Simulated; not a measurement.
Values are calculated unless marked as measured or tabulated.
All-electron atom: Tc in [Kr] 4d5 5s2.

Level of theory: Dirac Kohn-Sham, PBE, spin-unpolarised, spherical densities, finite nucleus; open shells fill j = l - 1/2 first; Fermi nuclear charge, rms radius 4.4112 fm (a radial shooting solver on a logarithmic mesh with Libxc functionals).

Energy parts (hartree):
part                        energy
total                  -4286.22718
kinetic                 4452.25939
electron-nucleus      -10357.65441
Hartree                 1747.63154
exchange-correlation    -128.46370

Orbitals (lengths in bohr, moments of r in powers of bohr; <r^-3> diverges for s and p1/2; r(90%) holds 90 % of the orbital's charge):
orbital  occ.  eigenvalue (hartree)  r(90%)      <r>  <r^-3>   <1/r>
1s1/2       2             -766.4926  0.0614  0.03428       -   44.71
2s1/2       2             -109.3288   0.231   0.1493       -   10.20
2p1/2       2             -100.8139   0.208   0.1271       -   10.18
2p3/2       4             -96.46821   0.214   0.1318    2593   9.668
3s1/2       2             -19.04049   0.613   0.4152       -   3.507
3p1/2       2             -15.76814   0.618   0.4090       -   3.408
3p3/2       4             -15.04147   0.633   0.4196   439.8   3.284
3d3/2       4              -9.25365   0.633   0.3970   64.95   3.102
3d5/2       6              -9.11397   0.638   0.4005   61.77   3.070
4s1/2       2              -2.69078    1.54    1.058       -   1.297
4p1/2       2              -1.73572    1.71    1.152       -   1.175
4p3/2       4              -1.62752    1.75    1.183   65.55   1.139
4d3/2       4              -0.24855    2.78    1.714   5.027  0.7938
4d5/2       1              -0.23809    2.82    1.737   4.722  0.7834
5s1/2       2              -0.18474    4.96    3.305       -  0.3884
5p1/2       0              -0.05459    7.30    4.672       -  0.2743
5p3/2       0              -0.04975    7.56    4.839   2.893  0.2643

The highest occupied level is 5s1/2 at -5.027 eV. The density falls to 0.001 e/bohr^3 at r = 4.75 bohr. For comparison, the ionisation energy in NIST's Atomic Spectra Database is 7.119 eV (measured). In exact Kohn-Sham theory the highest level is minus the ionisation energy, but local and semilocal functionals leave it too shallow, through self-interaction and a potential that decays too fast; potentials with the right tail come closer. The electron density at the nucleus is 1.002e+05 e/bohr^3. Summed over all electrons, <r^2> = 59.03 bohr^2, which gives a Langevin (diamagnetic) susceptibility term of -46.8 x 10^-6 cm^3/mol.

Beside tabulated values, note that spin-unpolarised runs miss the spin-polarisation part of the exchange energy of open shells.

The run behind this needed 0.19 s of wall time on one thread of Arm Neoverse N1. The host was shared with other jobs.
